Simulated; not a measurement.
Input (B3LYP/def2-TZVPD):

Input:
```yaml
crystal:
  periodic: [false, false, false]
  atoms:
    - {symbol: C, position_ang: [-1.16121811, -0.18331432, -0.02340017]}
    - {symbol: Si, position_ang: [0.62903689, 0.09747431, 0.00115907]}
    - {symbol: H, position_ang: [-1.68556782, 0.56423601, -0.62169877]}
    - {symbol: H, position_ang: [-1.41324193, -1.19650419, -0.34225064]}
    - {symbol: H, position_ang: [-1.51267979, -0.07261084, 1.01662181]}
    - {symbol: H, position_ang: [1.19698143, 1.44308458, -0.15835579]}
    - {symbol: H, position_ang: [1.57530031, -1.00295996, 0.22985740]}
basis:
  gaussian:
    orbitals: def2-TZVPD
hamiltonian:
  xc: {name: B3LYP}
total_charge: 1
output: {forces: true}
```

End of the output:

```
Functional definition: B3LYP
integrals: 0.03 GiB planned
718 factors; their error is unknown
mean field: 0.37 GiB planned
mean field evaluation 1: about -8976.4213 eV, gradient 7.6e1 eV
mean field evaluation 2: about -8962.5725 eV, gradient 9.0e1 eV
mean field evaluation 4: about -8988.8294 eV, gradient 3.4e0 eV
mean field evaluation 8: about -8988.8478 eV, gradient 3.8e-2 eV
mean field -8988.84783931 eV, -330.3340652347 hartree, gradient 3.2e-5 eV, S^2 0.000000; 0 other end points of the search recorded, 0 dependent functions left out
the calculation of the forces begins
reference -8988.84805875 eV, -330.3340732992 hartree; 12, 12 occupied and 113, 113 virtual orbitals, 718 factors
Total energy: -8988.84805875 eV, -330.3340732992 hartree
Atom 0 at    -1.161218    -0.183314    -0.023400 Å, force    -0.013155    -0.002267    -0.001464 eV/Å
Atom 1 at     0.629037     0.097474     0.001159 Å, force     0.012208     0.002124     0.001486 eV/Å
Atom 2 at    -1.685568     0.564236    -0.621699 Å, force    -0.004592     0.002305    -0.001780 eV/Å
Atom 3 at    -1.413242    -1.196504    -0.342251 Å, force    -0.003619    -0.003982    -0.000782 eV/Å
Atom 4 at    -1.512680    -0.072611     1.016622 Å, force    -0.005465    -0.000250     0.003752 eV/Å
Atom 5 at     1.196981     1.443085    -0.158356 Å, force     0.006853     0.004002    -0.001077 eV/Å
Atom 6 at     1.575300    -1.002960     0.229857 Å, force     0.007771    -0.001933    -0.000135 eV/Å
Dipole moment:     0.189257     0.031424     0.013562 e Å
```
